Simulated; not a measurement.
Reactions of C2H8BNO (`CN(C)BO`).

Gas-phase electronic energies from the program, PBE0-D4/def2-TZVP geometries. CCSD(T)/CBS adds triple-zeta CCSD(T) − MP2 to the extrapolated MP2 energy (def2 sets, frozen cores). This one scheme is used for every species, atoms too. Functionals use def2-TZVPP. B3LYP here is the variant with VWN-RPA as its local correlation; programs differ in this. No spin–orbit coupling; open shells (•) take unrestricted orbitals. def2 core potentials past Kr. Bonds to W are less sure, by a few kJ/mol each and by 10 to 20 or more in all where they break to atoms, as the def2 sets lack core-valence functions. One conformer a species, not always the lowest.

| reaction | CCSD(T)/CBS(def2) (kJ/mol) |
| --- | --- |
| `CN(C)BO` + H₂ → `BO` + dimethylamine | 111 |
| `CN(C)BO` + CH₄ → `CBN(C)C` + H₂O | 117 |
| `CN(C)BO` + `NC(F)[SiH3]` → `NC(F)([SiH3])BO` + dimethylamine | 135 |
| `CN(C)BO` + SiH₄ → `CN(C)B[SiH3]` + H₂O | 125 |
| `CN(C)BO` → `BO` + `C=NC` | ? |
| `CN(C)BO` + H• → `CN(C)[B]O`• + H₂ | ? |
| `CN(C)BO` → `[CH2]` (triplet) + `CNBO` | 415 |
| `CN(C)BO` → `CB(O)CN` | ? |
| `CN(C)BO` + `[SiH]S` → `CN(C)BS` + `O[SiH]` | 43 |
| `CN(C)BO` + `[O]=[W]([OH])([OH])([OH])[F]` → `C[O][W](=[O])([OH])([OH])[F]` + `CNBO` | 19 |

(1) Fill in the missing values. (An estimate is asked.)

Largest T1 diagnostic: 0.021, for `[O]=[W]([OH])([OH])([OH])[F]`.

Results:

(1) The program gave: `CN(C)BO` → `BO` + `C=NC`: +240.2 kJ/mol; `CN(C)BO` + H• → `CN(C)[B]O`• + H₂: +27.5 kJ/mol; `CN(C)BO` → `CB(O)CN`: +54.2 kJ/mol.

Wall times of runs on species here (2 to 15 atoms): PBE0-D4/def2-TZVPP single point (21 runs), 0.05 to 7.5 s each on 2 to 4 threads, plus one NVIDIA H100 GPU for 2 of the runs; PBE0-D4/def2-TZVP vibrational analysis (17 runs), 0.15 s to 2.7 min each on 2 to 4 threads, plus one NVIDIA H100 GPU for 2 of the runs. They ran on various AMD EPYC, Arm Neoverse and Intel Xeon processors (where recorded). Some hosts and some GPUs were shared, so the times are rough. The program was a development build.
